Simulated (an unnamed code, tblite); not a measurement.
Removing and adding an electron: W(NtBu)2F2 (C₈H₁₈F₂N₂W). The state is a singlet with charge 0. Geometry: PBE-D4/def2-SVP. The unnamed code, gas phase; energy differences of separate SCF runs; the oxidised species was run as a doublet alone; the reduced species was run as a doublet alone.

| atom | x (Å) | y (Å) | z (Å) |
| --- | --- | --- | --- |
| W1 | -0.809 | -1.976 | -0.406 |
| N2 | -0.943 | -1.100 | 1.116 |
| C3 | -0.834 | -0.101 | 2.157 |
| C4 | -1.039 | 1.305 | 1.561 |
| C5 | 0.560 | -0.213 | 2.807 |
| C6 | -1.935 | -0.394 | 3.199 |
| H7 | -2.018 | 1.371 | 1.044 |
| H8 | -1.012 | 2.075 | 2.359 |
| H9 | -0.243 | 1.541 | 0.828 |
| H10 | 0.665 | 0.520 | 3.632 |
| H11 | 0.716 | -1.229 | 3.219 |
| H12 | 1.356 | -0.018 | 2.061 |
| H13 | -2.938 | -0.331 | 2.734 |
| H14 | -1.810 | -1.413 | 3.615 |
| H15 | -1.886 | 0.336 | 4.032 |
| N16 | 0.076 | -1.005 | -1.582 |
| C17 | 0.826 | 0.085 | -2.169 |
| C18 | 1.961 | 0.506 | -1.215 |
| C19 | -0.129 | 1.267 | -2.432 |
| C20 | 1.418 | -0.424 | -3.501 |
| H21 | 2.625 | -0.355 | -0.997 |
| H22 | 2.572 | 1.314 | -1.665 |
| H23 | 1.551 | 0.876 | -0.255 |
| H24 | 0.412 | 2.107 | -2.913 |
| H25 | -0.956 | 0.956 | -3.101 |
| H26 | -0.571 | 1.631 | -1.484 |
| H27 | 2.092 | -1.285 | -3.322 |
| H28 | 0.609 | -0.753 | -4.183 |
| H29 | 1.997 | 0.379 | -4.001 |
| F30 | -2.575 | -2.168 | -1.080 |
| F31 | 0.261 | -3.508 | -0.057 |

In the def2 sets W takes a core potential; there is no spin–orbit coupling. The xTB rows come from tblite.

```tsv
level	−HOMO (eV)	vertical IE (eV)	−LUMO (eV)	vertical EA (eV)	HOMO–LUMO gap (eV)	IE − EA (eV)	remarks
GFN1-xTB	10.66	13.18	6.82	4.23	3.84	8.96	–
GFN2-xTB	9.57	12.20	7.04	4.40	2.53	7.80	–
PBE-D4/def2-SVP	5.80	8.33	1.89	-0.57	3.92	8.90	HOMO above zero (-1 doublet)
PBE0-D4/def2-SVP	7.09	8.66	1.18	-0.33	5.91	8.99	HOMO above zero (-1 doublet)
```

   A HOMO above zero means that the electron is unbound at that level or that self-interaction error raises the level; the energy of removing that electron tells which. Raw xTB energy differences between charge states are shifted by several eV; the methods need an empirical correction for them. Sets without diffuse functions give affinities that are too small. A negative affinity means that the extra electron isn't bound; its size then hangs on the basis.

Wall times with 31 atoms in the input: PBE-D4/def2-SVP single point in the unnamed code (3 runs), 9.5 to 22 s each on 4 threads; PBE0-D4/def2-SVP single point in the unnamed code (3 runs), 19 to 78 s each on 4 threads. They ran on Arm Neoverse V1. The hosts were shared, so the times are rough. The unnamed code was a development build.
